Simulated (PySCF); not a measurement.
Several orderings of computed values.

Species are written as SMILES; each is one conformer at its optimised geometry, gas phase, non-relativistic unless stated; the electronic structure was computed with PySCF and density fitting.

Dipoles, sizes and rotational constants follow the conformer. The torsions of the flexible species, by atom-mapped SMILES:
- `[N:1]#[C:2][c:3]1[cH:4][cH:5][c:6]([F:7])[c:8]([SeH:9])[cH:10]1`: H–Se9–C8–C6 1°
- `[F:1][CH:2]([F:3])[CH2:4][SeH:5]`: F1–C2–C4–Se5 177°, H–Se5–C4–C2 62°
- `[CH2:1]=[N:2][SiH2:3][C:4]#[N:5]`: C1–N2–Si3–C4 118°
- `[CH3:1][CH2:2][CH2:3][AlH2:4]`: C1–C2–C3–Al4 63°

(1) Rank by HOMO energy, highest first (CAM-B3LYP/def2-SVPD at PBE0-D3(BJ)/def2-SVP geometries).
A. `FC1(F)CC1`
B. `N#CC1=CC([SeH])=C(F)C=C1`
C. `C=N[SiH2]C#N`
D. `O=C1C=CC[C@@H]1F`
E. `[CH3][AlH][F]`
F. `FC(F)C[SeH]`

(2) Rank by dipole moment, lowest first (CAM-B3LYP/def2-SVPD at PBE0-D3(BJ)/def2-SVP geometries).
A. `FC1(F)CC1`
B. `C/C(F)=C/F`
C. `F[C@@H]1C[C@H]1F`
D. `[F][AlH][CH3]`
E. `CC[CH2][AlH2]`

(3) By how much do the two ends of that ranking differ?

(4) Rank by electronic spatial extent ⟨r²⟩ about the centre of nuclear charge, highest first (CAM-B3LYP/def2-SVPD at PBE0-D3(BJ)/def2-SVP geometries).
A. `CC[CH2][AlH2]`
B. `O=C1C=CC[C@@H]1F`
C. `C/C(F)=C/F`
D. `FC(F)C[SeH]`
E. `[CH3][AlH][F]`
F. `C=N[SiH2]C#N`

(5) Give the two extremes of that set in Å².

(6) Rank by HOMO–LUMO gap, highest first (CAM-B3LYP/def2-SVPD at PBE0-D3(BJ)/def2-SVP geometries).
A. `FC(F)C[SeH]`
B. `FC1(F)CC1`
C. `CC[CH2][AlH2]`
D. `[C@H]1(F)CC=CC1=O`

(7) Rank by smallest rotational constant, highest first (PBE0-D3(BJ)/def2-SVP).
A. `F[C@H]1CC=CC1=O`
B. `N#Cc1ccc(F)c([SeH])c1`
C. `[CH3][AlH][F]`
D. `C=N[SiH2]C#N`
E. `FC(F)C[SeH]`
F. `C/C(=C/F)F`
G. `FC1(F)CC1`

(8) Rank by vertical ionisation energy, lowest first (ΔSCF CAM-B3LYP/def2-SVPD at PBE0-D3(BJ)/def2-SVP geometries).
A. `FC(F)C[SeH]`
B. `C=N[SiH2]C#N`
C. `[CH3][AlH][F]`
D. `FC1(F)CC1`
E. `C/C(F)=C/F`

Answers

(1) B (-8.12 eV), F (-8.36 eV), D (-8.94 eV), C (-9.26 eV), E (-9.79 eV), A (-9.91 eV).

(2) E (0.90 D), C (1.23 D), D (2.01 D), A (2.36 D), B (2.86 D).

(3) By 1.96 D, between `C/C(F)=C/F` and `CC[CH2][AlH2]`.

(4) D (818 bohr²), B (647 bohr²), F (617 bohr²), A (525 bohr²), C (424 bohr²), E (280 bohr²).

(5) `[CH3][AlH][F]`: 78 Å²; `FC(F)C[SeH]`: 229 Å².

(6) B (11.34 eV), A (8.85 eV), C (8.54 eV), D (8.18 eV).

(7) C (4.860 GHz), G (4.264 GHz), F (2.765 GHz), D (1.935 GHz), A (1.819 GHz), E (1.212 GHz), B (0.422 GHz).

(8) A (9.50 eV), E (9.76 eV), B (10.13 eV), C (10.90 eV), D (11.04 eV).

Wall time of the runs with 7 to 14 atoms in the input: PBE0-D3(BJ)/def2-SVP geometry optimisation (7 runs), 8.3 s to 3.1 min each; TDDFT CAM-B3LYP/def2-SVPD (9 runs), 19 s to 2.1 min each. They ran on one thread of Arm Neoverse V1 or Intel Xeon Platinum 8488C (where recorded). The times give a sense of scale, and aren't a controlled comparison. Some hosts were shared with other jobs, which can slow a run.
